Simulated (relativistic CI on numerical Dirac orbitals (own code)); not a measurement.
**Fr¹⁸⁺: q coefficients and field-shift factors**

Calculated at this level of theory: Dirac-Coulomb-Breit CI, orbitals from a KLI potential per configuration, derivatives by finite differences, unscaled Slater integrals, QED left out (own radial code, finite nucleus).

Configurations in the expansion (outside the closed core [Kr] 4d10 4f14): 5s2.5p6.5d, 5s2.5p6.5f, 5s2.5p5.5d2, 5s2.5p6.6s, 5s.5p6.5d2, 5s2.5p6.6p, 5s2.5p5.5d.5f. Double excitations out of closed p, d and f shells are left out; levels of such configurations are missing from the list, as are those of other unlisted configurations, and high levels can miss mixing partners.

With x = (α/α₀)² − 1 an excitation energy changes as ω = ω₀ + qx; K = 2q/ω₀ is the relative enhancement. Terms are leading LS components, so labels can repeat. The field-shift factor is F = δν/δ⟨r²⟩ for the transition from the lowest level.

Lowest level 5s2.5p6.5d 2D_3/2.

```tsv
Level	ω₀ (cm⁻¹)	q (cm⁻¹)	K	F (GHz/fm²)
5s2.5p6.5d 2D_5/2	56090	55750	1.99	4.8
5s2.5p5.5d2 4D°_1/2	653198	33590	0.103	22.7
5s2.5p5.5d2 4D°_3/2	654894	28400	0.0867	22.7
5s2.5p5.5d2 4F°_5/2	669550	30060	0.0898	23.3
5s2.5p5.5d2 4G°_7/2	679705	27350	0.0805	23
5s2.5p5.5d2 4D°_5/2	701786	78660	0.224	27.1
5s2.5p5.5d2 4P°_3/2	705796	36740	0.104	23.2
5s2.5p5.5d2 4D°_7/2	715310	84180	0.235	27.5
5s2.5p5.5d2 4G°_9/2	716590	80780	0.225	27.7
5s2.5p5.5d2 2D°_3/2	724545	82250	0.227	26.9
5s2.5p5.5d2 4P°_5/2	726289	83260	0.229	27.7
5s2.5p5.5d2 4G°_11/2	732233	86910	0.237	28.6
5s2.5p5.5d2 2G°_7/2	737616	80380	0.218	27.7
```

At this charge energies of transitions that change n are usually good to better than 1 %, and those within a shell (Δn = 0) to a few per cent.
